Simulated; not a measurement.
Results of a calculation; reference values are marked as such.
Am+, 94 electrons, occupied as [Rn] 5f7 7s1 (the NIST ground configuration).

Level of theory: scalar-relativistic Kohn-Sham, LDA (Slater exchange, VWN5 correlation), spin-polarised, spherical densities, finite nucleus; open shells are filled with parallel spins first (spin-orbit coupling, left out, can overturn this in heavy ions); Fermi nuclear charge, rms radius 5.9048 fm (a radial shooting solver on a logarithmic mesh with Libxc functionals).

Energy parts (Ry):
part                        energy
total                  -60702.5788
kinetic                 72252.9292
electron-nucleus      -154457.7802
Hartree                 22473.5747
exchange-correlation     -971.3025

Orbitals (lengths in bohr, moments of r in powers of bohr):
\begin{tabular}{lrrrrr}
orbital & occ. & eigenvalue (Ry) & <r> & <r^4> & <r^2> \\ \hline
1s up & 1 & -9210.408 & 0.01302 & 1.653e-07 & 0.0002392 \\
1s down & 1 & -9210.407 & 0.01302 & 1.653e-07 & 0.0002392 \\
2s up & 1 & -1744.112 & 0.05463 & 0.00002227 & 0.003558 \\
2s down & 1 & -1744.109 & 0.05463 & 0.00002227 & 0.003558 \\
2p up & 3 & -1434.018 & 0.05133 & 0.00002090 & 0.003232 \\
2p down & 3 & -1434.016 & 0.05133 & 0.00002090 & 0.003232 \\
3s up & 1 & -445.1904 & 0.1410 & 0.0007840 & 0.02279 \\
3s down & 1 & -445.1387 & 0.1410 & 0.0007839 & 0.02279 \\
3p up & 3 & -359.7393 & 0.1459 & 0.0009562 & 0.02473 \\
3p down & 3 & -359.6857 & 0.1459 & 0.0009561 & 0.02472 \\
3d up & 5 & -288.8553 & 0.1329 & 0.0007410 & 0.02064 \\
3d down & 5 & -288.8120 & 0.1329 & 0.0007408 & 0.02064 \\
4s up & 1 & -115.7386 & 0.3043 & 0.01559 & 0.1045 \\
4s down & 1 & -115.6999 & 0.3043 & 0.01559 & 0.1045 \\
4p up & 3 & -87.83984 & 0.3291 & 0.02197 & 0.1229 \\
4p down & 3 & -87.80386 & 0.3291 & 0.02196 & 0.1229 \\
4d up & 5 & -60.92989 & 0.3408 & 0.02732 & 0.1335 \\
4d down & 5 & -60.89041 & 0.3407 & 0.02728 & 0.1335 \\
4f up & 7 & -32.85582 & 0.3340 & 0.02984 & 0.1301 \\
4f down & 7 & -32.80076 & 0.3338 & 0.02972 & 0.1300 \\
5s up & 1 & -26.40626 & 0.6266 & 0.2696 & 0.4389 \\
5s down & 1 & -26.23281 & 0.6252 & 0.2671 & 0.4369 \\
5p up & 3 & -17.62481 & 0.7073 & 0.4497 & 0.5616 \\
5p down & 3 & -17.40611 & 0.7053 & 0.4449 & 0.5584 \\
5d up & 5 & -8.71233 & 0.8258 & 0.9058 & 0.7745 \\
5d down & 5 & -8.45162 & 0.8232 & 0.8986 & 0.7703 \\
6s up & 1 & -4.29777 & 1.382 & 6.580 & 2.136 \\
6s down & 1 & -4.03844 & 1.394 & 6.861 & 2.175 \\
6p up & 3 & -2.23021 & 1.732 & 17.37 & 3.384 \\
6p down & 3 & -2.02682 & 1.762 & 18.82 & 3.507 \\
5f up & 7 & -0.74694 & 1.328 & 11.92 & 2.214 \\
7s up & 1 & -0.71453 & 3.628 & 318.8 & 14.72 \\
7s down & 0 & -0.62365 & 3.786 & 389.3 & 16.10 \\
5f down & 0 & -0.48971 & 1.403 & 18.87 & 2.564 \\
\end{tabular}

The highest occupied level is 7s up at -9.722 eV. The electron density at the nucleus is 8.713e+06 e/bohr^3 (large components only). Spin moment in Bohr magnetons: 8. The spin density at the nucleus is 202.1 e/bohr^3 (1s 0.7, 2s -3.3, 3s -15.3, 4s 11.3, 5s -65.6, 6s 48.6, 7s 225.7). The density falls to 0.001 e/bohr^3 at r = 4.49 bohr.

Run time: the calculation behind this took 6.4 s on one thread (processor not recorded).
